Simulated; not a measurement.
## Nudged elastic band run: Mg

The input (input.yaml):

```yaml
crystal:
  lattice:
    - [6.42, 0.0, 0.0]
    - [-4.815, 8.339825, 0.0]
    - [0.0, 0.0, 5.21304]
  atoms:
    - { symbol: Mg, position: [0.00717943, -0.00774509, -0.005023] }
    - { symbol: Mg, position: [0.12507084, 0.20210508, 0.5423321] }
    - { symbol: Mg, position: [-0.02217844, 0.31415093, 0.11508453] }
    - { symbol: Mg, position: [0.21333351, 0.59823893, 0.46925289] }
    - { symbol: Mg, position: [-0.01726869, 0.64163398, -0.01564978] }
    - { symbol: Mg, position: [0.04817034, 0.83603442, 0.50365216] }
    - { symbol: Mg, position: [0.48655021, -0.02040221, -0.13221701] }
    - { symbol: Mg, position: [0.80192865, 0.3263025, 0.64817731] }
    - { symbol: Mg, position: [0.45337908, 0.33895914, -0.02363251] }
    - { symbol: Mg, position: [0.61294425, 0.52634753, 0.45252651] }
    - { symbol: Mg, position: [0.51680521, 0.67132197, -0.05311082] }
    - { symbol: Mg, position: [0.65209816, 0.8996489, 0.4078093] }
    - { symbol: Mg, position: [0.45976014, 0.11597453, 0.33120204] }
basis:
  ecutwfc: 420.0
kpoints:
  mp_grid: { grid: [4, 3, 4] }
hamiltonian:
  xc: pbesol
scf:
  occupations: { method: gaussian, width: 0.05 }
  lower_state_search: "off"
neb:
  images: 5
  f_tol: 0.03
  initial_path: linear
  max_iterations: 80
  optimiser: lbfgs
  final_atoms:
    - { symbol: Mg, position: [-0.13667941, -0.10660737, 0.14580538] }
    - { symbol: Mg, position: [0.17811095, 0.24201394, 0.36742638] }
    - { symbol: Mg, position: [0.0126774, 0.32092537, -0.09335611] }
    - { symbol: Mg, position: [0.1489906, 0.55062749, 0.4471334] }
    - { symbol: Mg, position: [0.0542289, 0.69612241, -0.04678734] }
    - { symbol: Mg, position: [0.21110936, 0.8839177, 0.47676322] }
    - { symbol: Mg, position: [0.54148222, 0.01874668, 0.04494653] }
    - { symbol: Mg, position: [0.65854887, 0.23017545, 0.49484108] }
    - { symbol: Mg, position: [0.61974262, 0.38703975, 0.00656715] }
    - { symbol: Mg, position: [0.68268465, 0.57964148, 0.486167] }
    - { symbol: Mg, position: [0.45156508, 0.62284002, -0.03258872] }
    - { symbol: Mg, position: [0.69075973, 0.9103171, 0.61422104] }
    - { symbol: Mg, position: [0.21015703, 0.10749681, 0.83380003] }
  order_check: true
```

Run as:

```bash
$ dft run input.yaml --threads 4 --pin off --max-ram 10240MiB --backend cpu --events-out ev --progress --plain --runs-dir out
```

Output, in part (warnings, iteration lines):

```
NEB end point (image 0): max|allowed force component| = 2.319e-2 eV/Å (the criterion of neb.relax_end_points is 1.000e-2)
NEB end point (image 6): max|allowed force component| = 1.356e-2 eV/Å (the criterion of neb.relax_end_points is 1.000e-2)
NEB iter   1: max|band force component| = 4.399e0 eV/Å  barrier→ = 4.0327 eV  barrier← = 4.0333 eV  Δτ_max = 0.0755 Å  (47 SCF iters)
NEB iter   2: max|band force component| = 3.077e0 eV/Å  barrier→ = 3.2004 eV  barrier← = 3.2011 eV  Δτ_max = 0.2000 Å  (28 SCF iters)
NEB iter   3: max|band force component| = 1.007e0 eV/Å  barrier→ = 1.7215 eV  barrier← = 1.7222 eV  Δτ_max = 0.1490 Å  (32 SCF iters)
NEB iter   4: max|band force component| = 7.248e-1 eV/Å  barrier→ = 1.1851 eV  barrier← = 1.1858 eV  Δτ_max = 0.1539 Å  (30 SCF iters)
NEB iter   5: max|band force component| = 5.987e-1 eV/Å  barrier→ = 0.8319 eV  barrier← = 0.8325 eV  Δτ_max = 0.2000 Å  (30 SCF iters)
NEB iter   6: max|band force component| = 8.158e-1 eV/Å  barrier→ = 0.6415 eV  barrier← = 0.6422 eV  Δτ_max = 0.0164 Å  (30 SCF iters)
NEB iter   7: max|band force component| = 6.951e-1 eV/Å  barrier→ = 0.6091 eV  barrier← = 0.6098 eV  Δτ_max = 0.1647 Å  (20 SCF iters)
NEB iter   8: max|band force component| = 3.273e-1 eV/Å  barrier→ = 0.4954 eV  barrier← = 0.4961 eV  CI = image 4  Δτ_max = 0.0063 Å  (30 SCF iters)
[... lines left out ...]
```

The run converged. The band force fell under the threshold earlier too, but the program's further tests of the path sent the band on. The profile has 2 maxima (images 2, 4) with wells between them (image 3): this band takes more than one step, which may be the mechanism or a detour left from its start path. By the program's own check the climbing image is a first-order saddle point (lowest curvatures found: -0.68 and 0.04 eV/Å²). Limits of this set-up: coarse k mesh, a small cell, in which the defect meets its images, a typed lattice constant that wasn't relaxed here.

Final band (atoms are numbered from 1 in the order of the input):

```csv
image,path coordinate (Å),energy (eV),Mg1–Mg9 (Å),Mg4–Mg12 (Å),Mg5–Mg8 (Å)
0,0.00,0.00,3.13,2.88,3.18
1,1.41,0.17,3.07,2.75,3.10
2,2.82,0.17,3.07,2.75,3.34
3,4.23,0.07,3.23,3.00,3.79
4,5.65,0.41,3.89,3.33,3.94
5,6.61,0.17,4.33,3.45,4.39
6,7.58,0.00,4.37,3.58,4.57
```

The run took 20 min on 4 threads of Intel(R) Xeon(R) Platinum 8559C (Emerald Rapids), on a shared host, peak memory 2.5 GiB.
